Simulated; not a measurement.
C18H28N⁺, a doped nanocrystal cut from the lattice of diamond (N on an inner site), relaxed as a singlet with RKS PBE-D4/def2-SVP, starting from a model built from a lattice or polyhedron. Force threshold 0.03 eV/Å.

Single mean-field runs in def2-SVP are fitted with def2-universal-jkfit.

Start:

```xyz
47

C     0.0566    0.7512    1.3308
C     2.8494    0.1776   -0.8156
C    -2.3120    1.5436    1.0004
C     0.4760    0.9320   -1.1436
C    -1.8586   -0.6278    2.2132
C     0.9210   -1.2434    0.0593
C    -1.4418   -0.4448   -0.2720
C     1.3397   -1.0452   -2.4477
C    -0.8378    2.0208    1.3118
C    -0.4044   -0.1776    2.4752
C    -2.7866    0.5634    2.1573
C     1.9149    1.3644   -0.8816
C     2.3957   -0.7807    0.3505
N     0.0047   -0.0047    0.0176
C     2.7949   -0.5995   -2.1381
C    -2.3785    0.7812   -0.3334
C     0.4068    0.1784   -2.4993
C    -1.9239   -1.3763    0.8558
C     0.8850   -2.0084   -1.2860
H     1.0820    1.0677    1.5529
H     3.8462    0.4775   -0.6066
H    -2.9624    2.4165    0.9707
H    -0.2019    1.8056   -1.1750
H    -2.1997   -1.2921    2.9868
H     0.6003   -1.8773    0.8420
H    -1.5065   -0.9921   -1.2024
H     1.3101   -1.5809   -3.3671
H    -0.8242    2.5099    2.2547
H    -0.5531    2.6367    0.4857
H    -0.3647    0.3437    3.4114
H     0.2321   -1.0592    2.5180
H    -2.7753    1.1376    3.0946
H    -3.8125    0.2847    1.9660
H     1.9762    1.9097    0.0769
H     2.2582    2.0493   -1.6766
H     2.4062   -0.2592    1.2969
H     3.0093   -1.6687    0.3787
H     3.1261    0.0536   -2.9495
H     3.4256   -1.4597   -2.1013
H    -2.0303    1.4240   -1.1255
H    -3.4091    0.4413   -0.4910
H     0.7048    0.8436   -3.3006
H    -0.6103   -0.1118   -2.6732
H    -1.2579   -2.2519    0.9015
H    -2.9325   -1.7031    0.6664
H     1.5109   -2.8404   -1.2323
H    -0.1485   -2.3092   -1.4569
```

```json
{"step": "1", "energy (eV)": "-20567.1320", "largest force component (eV/Å)": "3.353", "SCF passes": "19"}
{"step": "2", "energy (eV)": "-20568.0053", "largest force component (eV/Å)": "1.111", "SCF passes": "19"}
{"step": "3", "energy (eV)": "-20568.0783", "largest force component (eV/Å)": "0.537", "SCF passes": "20"}
{"step": "4", "energy (eV)": "-20568.1261", "largest force component (eV/Å)": "0.164", "SCF passes": "19"}
{"step": "5", "energy (eV)": "-20568.1354", "largest force component (eV/Å)": "0.006", "SCF passes": "21"}
```

Force components are those of the run's own axes.

End:

```xyz
47

C     0.016    0.752    1.362
C     2.881    0.146   -0.834
C    -2.353    1.543    1.041
C     0.505    0.915   -1.150
C    -1.899   -0.629    2.238
C     0.955   -1.227    0.029
C    -1.471   -0.440   -0.236
C     1.367   -1.061   -2.449
C    -0.902    1.981    1.303
C    -0.450   -0.178    2.492
C    -2.820    0.605    2.173
C     1.947    1.368   -0.882
C     2.399   -0.777    0.298
N     0.001    0.000    0.001
C     2.815   -0.606   -2.178
C    -2.391    0.788   -0.299
C     0.444    0.169   -2.490
C    -1.938   -1.372    0.891
C     0.896   -1.979   -1.309
H     1.059    1.063    1.530
H     3.919    0.476   -0.632
H    -3.010    2.434    0.988
H    -0.170    1.786   -1.168
H    -2.228   -1.308    3.050
H     0.600   -1.874    0.846
H    -1.481   -0.973   -1.200
H     1.311   -1.603   -3.414
H    -0.819    2.491    2.285
H    -0.557    2.722    0.554
H    -0.381    0.403    3.434
H     0.230   -1.043    2.625
H    -2.806    1.143    3.143
H    -3.869    0.290    1.998
H     2.026    1.978    0.040
H     2.230    2.045   -1.713
H     2.505   -0.296    1.290
H     3.017   -1.696    0.344
H     3.170    0.050   -3.000
H     3.493   -1.485   -2.157
H    -2.140    1.452   -1.150
H    -3.414    0.412   -0.506
H     0.779    0.883   -3.270
H    -0.594   -0.107   -2.764
H    -1.349   -2.310    0.924
H    -2.975   -1.679    0.644
H     1.566   -2.857   -1.213
H    -0.112   -2.394   -1.507
```

By distances, no bond broke or formed. The bond that changes most is C19–H46, from 1.04 to 1.11 Å (atoms count from 1).

No frequencies were taken in this run, so the end may be a saddle point.

Hardware: 2 threads of AMD EPYC 7R13 on a shared host and a share (18 GiB) of an NVIDIA H100 80GB HBM3. Wall time 18 s.
